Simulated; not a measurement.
Reactions of `C=C([SiH3])[SiH2]O`.

Program: an electronic-structure code. Geometries: PBE0-D4/def2-TZVP. ΔE: electronic, gas phase. CCSD(T)/CBS adds triple-zeta CCSD(T) − MP2 to the extrapolated MP2 energy (def2 sets, frozen cores). This one scheme is used for every species. Functionals use def2-TZVPP. B3LYP here is the variant with VWN-RPA as its local correlation; programs differ in this. Each species was taken in one conformer, which may not be the lowest.

| reaction | CCSD(T)/CBS(def2) (kcal/mol) |
| --- | --- |
| `C=C([SiH3])[SiH2]O` + `O[SiH2]F` → `O[SiH2]O[SiH2]F` + `C=C[SiH3]` | ? |
| `C=C([SiH3])[SiH2]O` → `[SiH3]C[SiH]1CO1` | ? |
| `C=C([SiH3])[SiH2]O` + H₂O → `O[SiH2]O` + `C=C[SiH3]` | -23.9 |
| `C=C([SiH3])[SiH2]O` → `C[SiH]1CO[SiH2]1` | 8.2 |
| `C=C([SiH3])[SiH2]O` → `C1C[SiH2][SiH2]O1` | -0.4 |
| `C=C([SiH3])[SiH2]O` + H₂ → `C=C([SiH3])[SiH3]` + H₂O | ? |
| `C=C([SiH3])[SiH2]O` + `S[SiH2]S` → `[SiH3]S[SiH2]S` + `C=C[SiH2]O` | -14.2 |
| `C=C([SiH3])[SiH2]O` + `N[Si](O)(O)O` → `O[SiH2]N[Si](O)(O)O` + `C=C[SiH3]` | -17.4 |
| `C=C([SiH3])[SiH2]O` + `CO[SiH](O)F` → `CO[SiH](O)[SiH2]O` + `C=C(F)[SiH3]` | 66.2 |
| `C=C([SiH3])[SiH2]O` → `C=C[SiH2][SiH2]O` | 4.2 |

Fill in the missing values. (Estimate.)

The calculation gave: `C=C([SiH3])[SiH2]O` + `O[SiH2]F` → `O[SiH2]O[SiH2]F` + `C=C[SiH3]`: -28.4 kcal/mol; `C=C([SiH3])[SiH2]O` → `[SiH3]C[SiH]1CO1`: +20.8 kcal/mol; `C=C([SiH3])[SiH2]O` + H₂ → `C=C([SiH3])[SiH3]` + H₂O: +16.7 kcal/mol.

Largest T1 diagnostic: 0.013, for `[SiH3]C[SiH]1CO1`.

Wall-clock times of runs on species here (2 to 14 atoms): PBE0-D4/def2-TZVPP single point (20 runs), 0.05 to 10 s each on 2 to 4 threads, plus one NVIDIA H100 GPU for 2 of the runs; PBE0-D4/def2-TZVP vibrational analysis (12 runs), 0.15 s to 4 min each on 2 to 4 threads. They ran on various AMD EPYC, Arm Neoverse and Intel Xeon processors (where recorded). Some hosts and some GPUs were shared, and the program was a development build.
